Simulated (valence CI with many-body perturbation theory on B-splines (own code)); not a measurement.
# Questions on Sg XCII

Calculated by valence CI with perturbative core correlation (CI+MBPT): five valence electrons over a frozen Dirac-Fock core [Ne], a basis of 11 s, 11 p, 10 d, 8 f, 5 g, 2 h functions for each j, with the one-electron correlation potential Σ1, the two-electron term Σ2, the three-electron term Σ3, Breit, model QED; selected CI, second order for the rest, scaled by the run's own slope (own B-spline code, finite nucleus).

No measured spectrum was set against this ion. As an estimate, large intervals hold to a few tenths of a per cent, small ones and those within an open d or f shell to about a per cent. Among the levels kept, up to 3800 cm⁻¹ of a level comes from second order outside the variational space, and about a tenth of that is noise between levels of different J, which matters for small intervals.

Levels are named by their leading jj configuration (3d3/2^4 stands for four electrons in 3d with j = 3/2), which in mixed levels can hold well under half, so a name can repeat and another be missing.

Rates and lifetimes use the calculated energies. Strong lines usually hold to 10 to 20 %, long lifetimes can be off by a factor of two.

What is the ground level?

(3s^2 3p1/2^2 3p3/2) J=3/2, composition 50 % 3s²3p³ ²P° + 28 % 3s²3p³ ²D° + 23 % 3s²3p³ ⁴S°, g = 1.308.

How well does LS coupling describe the low levels?

Among the lowest 20 levels the leading LS term, summed over configurations, holds 48 % on average. For single configurations the figures are 45 % in LS and 89 % in jj coupling. Terms mix most in the J = 7/2 level at 23103 × 10³ cm⁻¹, where the leading one holds 28 %.

Where does the other parity begin?

At (3s^2 3p1/2^2 3d3/2) J=3/2, 2966.3 × 10³ cm⁻¹.

Among levels below 46294 × 10³ cm⁻¹, which E1 lines absorb most strongly from the ground level?

to (3s^2 3p1/2 3p3/2 3d3/2) J=3/2 at 0.4715 nm, f = 0.732; to (3s^2 3p1/2 3p3/2 3d3/2) J=5/2 at 0.4775 nm, f = 0.494; to (3s^2 3p1/2 3p3/2 3d3/2) J=1/2 at 0.4729 nm, f = 0.244.

What is the ionisation energy?

14191 eV; NIST lists 14200 ± 300 eV (theoretical).

Name the longest-lived excited levels whose lifetime is computed, and their main decay.

(3s^2 3p1/2 3p3/2 3d5/2) J=9/2 at 23929 × 10³ cm⁻¹ lives 175 ps, mostly by E2 to (3s^2 3p1/2^2 3d5/2) J=5/2; (3s^2 3p1/2 3p3/2 3d3/2) J=7/2 at 20498 × 10³ cm⁻¹ lives 77.8 ps, mostly by E1 to (3s^2 3p1/2 3p3/2^2) J=5/2; (3s^2 3p1/2^2 3d3/2) J=3/2 at 2966.3 × 10³ cm⁻¹ lives 33.2 ps, mostly by E1 to (3s^2 3p1/2^2 3p3/2) J=3/2.

Timing: the run behind this needed 2.5 min on one thread of Arm Neoverse V2. The host was shared with other jobs, which can slow a run.
